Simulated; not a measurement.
Geometry optimisation, DFT PBE-D3(BJ), scalar-relativistic, plane waves, PAW.

The input (input.yaml):

```yaml
accuracy: low
crystal:
  lattice:
    - [6.468088, 0.0, 0.0]
    - [0.0, 6.468088, 0.0]
    - [0.0, 0.0, 6.468088]
  atoms:
    - { symbol: O, position: [0.8928907, 0.3485359, 1.0362398] }
    - { symbol: H, position: [0.9236135, 0.4895614, 0.9963459] }
    - { symbol: H, position: [0.9344985, 0.2674029, 0.9174549] }
    - { symbol: O, position: [0.5272536, 0.241024, 0.8258702] }
    - { symbol: H, position: [0.6468343, 0.1759956, 0.8882832] }
    - { symbol: H, position: [0.4951114, 0.3542231, 0.9184794] }
    - { symbol: O, position: [0.2075515, 0.880527, 0.3475947] }
    - { symbol: H, position: [0.0821807, 0.8027462, 0.3219834] }
    - { symbol: H, position: [0.3094148, 0.8151016, 0.2594641] }
    - { symbol: O, position: [0.5195008, 0.7757575, 0.6653623] }
    - { symbol: H, position: [0.5090124, 0.7886084, 0.5165387] }
    - { symbol: H, position: [0.4270922, 0.6627001, 0.698563] }
    - { symbol: O, position: [0.6648934, 0.9137579, 0.1035895] }
    - { symbol: H, position: [0.53429, 0.9869652, 0.1009305] }
    - { symbol: H, position: [0.6876512, 0.8750686, -0.03927] }
    - { symbol: O, position: [0.5769949, 0.4204797, 0.3460078] }
    - { symbol: H, position: [0.6535997, 0.4516972, 0.2211847] }
    - { symbol: H, position: [0.6794127, 0.4303927, 0.4548008] }
    - { symbol: Zn, position: [0.1140672, 0.3890484, 0.4256662] }
    - { symbol: Cl, position: [0.0620031, 0.8230875, 0.9074595] }
    - { symbol: Cl, position: [0.9039373, 0.9387254, 0.5590645] }
basis:
  ecutwfc: 420.0
kpoints:
  mp_grid: { grid: [1, 1, 1] }
hamiltonian:
  xc: pbe
  dispersion: d3bj
scf:
  occupations: { method: fermi_dirac, width: 0.05 }
  lower_state_search: "off"
relax:
  f_tol: 0.3
  max_steps: 15
  adjacent_minimum: "off"
```

Command:

```bash
$ dft run input.yaml --threads 1 --pin off --max-ram 3072MiB --backend cpu --events-out ev --progress --plain --runs-dir out
```

Problem. Where does it end, and by what steps?

Solution. The run ended unconverged. Limits of this set-up: coarse k mesh, low accuracy level. After 14 steps the energy has fallen by 3.483 eV; H15 moved furthest, 1.11 Å.

| step | energy less start (eV) | largest force component (eV/Å) | accepted |
| --- | --- | --- | --- |
| 0 | 0.0000 | 2.106 | yes |
| 1 | -0.9631 | 1.336 | yes |
| 2 | -1.6599 | 0.681 | yes |
| 3 | -1.5299 | 3.881 | no |
| 4 | -1.8625 | 0.489 | yes |
| 5 | -2.0411 | 0.775 | yes |
| 6 | -2.2386 | 0.893 | yes |
| 7 | -2.4175 | 1.817 | yes |
| 8 | -2.6100 | 1.328 | yes |
| 9 | -2.7785 | 1.131 | yes |
| 10 | -2.9147 | 1.339 | yes |
| 11 | -3.0807 | 0.892 | yes |
| 12 | -3.2363 | 1.152 | yes |
| 13 | -3.3739 | 0.832 | yes |
| 14 | -3.4826 | 0.492 | yes |

```xyz
21
Lattice="6.4681 0.0000 0.0000 0.0000 6.4681 0.0000 0.0000 0.0000 6.4681" Properties=species:S:1:pos:R:3
O 5.858 2.728 6.477
H 6.120 3.564 6.048
H 6.558 2.089 6.223
O 2.937 1.818 5.904
H 3.794 1.865 5.426
H 3.139 2.288 6.754
O 1.749 5.516 2.359
H 1.203 4.695 2.211
H 2.401 5.484 1.582
O 3.294 4.272 4.317
H 2.708 4.809 3.705
H 2.712 3.541 4.621
O 3.576 5.617 0.374
H 3.413 6.543 0.092
H 3.508 5.115 -0.471
O 4.287 2.333 2.320
H 5.034 2.581 1.721
H 4.165 3.095 2.934
Zn 1.380 2.053 2.494
Cl 0.180 5.998 5.200
Cl 5.409 6.991 3.908
```

Run time: 15 s on 1 thread of AMD EPYC 9R45 96-Core Processor (Zen 5), on a shared host, peak memory 0.42 GiB.
